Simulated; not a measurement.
Reaction (ligand exchange at the Si–O bond): `C=C[Si@@H](O)O[Si@@H](C)O` + `N[SiH](O)F` → `C[Si@H](O)N[Si@@H](O)F` + `C=C[SiH](O)O`

Computed with an electronic-structure code on PBE0-D4/def2-TZVP structures; ΔE is electronic, products minus reactants. CCSD(T)/CBS is the MP2 limit (def2-TZVPP, def2-QZVPP) plus CCSD(T) − MP2 in def2-TZVPP, frozen cores. This one scheme is used for every species. DFT in def2-TZVPP. B3LYP here is the variant with VWN-RPA as its local correlation; programs differ in this. One conformer a species, not always the lowest.

**Question.** Is it downhill or uphill in electronic energy at CCSD(T)/CBS, and by how much? (Best estimate.)

**Answer.** Computed: Uphill: ΔE = +52.3 kJ/mol.

**Question.** What do these levels give: PBE0-D4, ωB97M-V, PBE0, B3LYP, MP2/def2-QZVPP, HF/CBS(def2)? (An estimate is asked.)

**Answer.** The program gave: PBE0-D4 49.5, ωB97M-V 51.4, PBE0 49.3, B3LYP 55.0, MP2/def2-QZVPP 51.7, HF/CBS(def2) 64.4 kJ/mol.

Largest T1 diagnostic among the species: 0.012.

In def2-TZVPP, CCSD(T) changes the Hartree–Fock value by −11.3 kJ/mol (the triples alone add −1.7 kJ/mol) and MP2 changes it by −12.1 kJ/mol.

Wall times of runs on species here: PBE0-D4/def2-TZVP vibrational analysis (2 runs), 80 s to 2.1 min each. They ran on 2 to 4 threads of AMD EPYC 7R13 or Arm Neoverse V2. Shared hosts; development build.
